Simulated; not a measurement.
All-electron atom: the francium ion Fr2+ in [Hg] 6p5. Method: Dirac Kohn-Sham, PBEsol, spin-unpolarised, spherical densities, finite nucleus; open shells are shared between the two j in proportion to 2j + 1; Fermi nuclear charge, rms radius 5.6951 fm; computed with a radial shooting solver on a logarithmic mesh with Libxc functionals.

Normalised radial functions P(r) = r R(r) (large component), r in bohr:

```
   r/bohr * 5d3/2, o 6p1/2, + 6p3/2 (the largest magnitude, 1.1, reaches the edge; | marks zero, & curves that meet)
0.0007754                             &
 0.001051                             &
 0.001413                             &
   0.0019                             &
 0.002575                             &
 0.003461                             &o
 0.004691                             &o
 0.006307                             *&
  0.00848                             *+o
  0.01149                             *+o
  0.01545                             |*+o
  0.02077                             |* &
  0.02815                             | *+o
  0.03785                             |  &*
  0.05089                             |o+    *
  0.06897                           o +        *
  0.09273                         o+  |         *
   0.1257                        +o   |      *
    0.169                           +*o
   0.2272                  *          |   + o
   0.3079              *              |     &
   0.4139                       *    o| +
   0.5565                   o  +      |          *
   0.7542                    +o       |                         *
    1.014                            +|   o                      *
    1.363                             |           +    o*
    1.848                             |       *          +o
    2.484                             | *            o +
    3.367                             *      o +
    4.526                             * o+
    6.086                             &+
```

5d3/2: eigenvalue -76.338 eV, 2 radial nodes at r = 0.166, 0.463 bohr, <r> = 1.02 bohr, 90 % of the charge inside 1.49 bohr. 6p1/2: eigenvalue -30.569 eV, 4 radial nodes at r = 0.0574, 0.169, 0.399, 0.935 bohr, <r> = 1.98 bohr, 90 % of the charge inside 2.86 bohr. 6p3/2: eigenvalue -25.485 eV, 4 radial nodes at r = 0.0667, 0.188, 0.439, 1.04 bohr, <r> = 2.22 bohr, 90 % of the charge inside 3.20 bohr.

Cost: the run behind this took 0.18 s (wall time) on one thread (processor not recorded).
